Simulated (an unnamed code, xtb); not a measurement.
# CH2Cl2F2Ge: where a starting geometry ends

The starting geometry of this gas-phase singlet has its atoms placed at random.

```tsv
atom	x (Å)	y (Å)	z (Å)
C	1.3854	1.7076	0.7160
Cl	-1.2748	1.8965	0.2351
Cl	1.4198	-1.5155	0.6963
F	0.2897	-1.5301	1.6006
F	-0.4311	1.7092	-1.6508
Ge	0.7525	0.2099	-1.1974
H	0.6773	1.9175	-0.0067
H	-0.0647	-1.8246	0.2135
```

Task: Guess where an optimisation with r2SCAN-D4/def2-SVP ends from this start.

Result: It loosens into CHCl2FGe + FH, which stay close as a complex. Distances that change by over a tenth: F5–Ge6 (1.96 → 1.74 Å). Contacts that open: Cl3–F4 (1.45 → 3.04 Å), Cl3–H8 (1.59 → 2.23 Å). Contacts that close: C1–Cl2 (2.71 → 1.71 Å), C1–Ge6 (2.51 → 1.88 Å), Cl3–Ge6 (2.65 → 2.20 Å), F4–H8 (1.46 → 0.94 Å).

The energy falls by 16.89 eV over 44 steps:

```tsv
step	E − E(last) (eV)
1	16.889
6	6.850
11	2.949
15	0.915
20	0.278
25	0.136
30	0.099
34	0.062
39	0.010
44	0.000
```

Final geometry (Å):

| atom | x (Å) | y (Å) | z (Å) |
| --- | --- | --- | --- |
| C | -0.3405 | 1.2748 | 0.3244 |
| Cl | -0.8696 | 2.8871 | 0.1376 |
| Cl | 0.6364 | -1.7579 | -0.8363 |
| F | 1.3323 | -0.6916 | 1.9225 |
| F | 0.1997 | 0.7436 | -2.6159 |
| Ge | 0.7087 | 0.4314 | -0.9823 |
| H | -0.0369 | 1.0408 | 1.3564 |
| H | 1.1240 | -1.3577 | 1.3002 |

From the same start GFN2-xTB ends elsewhere, in pieces: CH2ClFGe + ClF.

From so rough a start the end depends on the optimiser's path, so another program may land elsewhere. The end wasn't checked by frequencies. Run with the unnamed code, 110 s on 2 threads of Intel(R) Xeon(R) 6975P-C (Granite Rapids), with other jobs on the host.
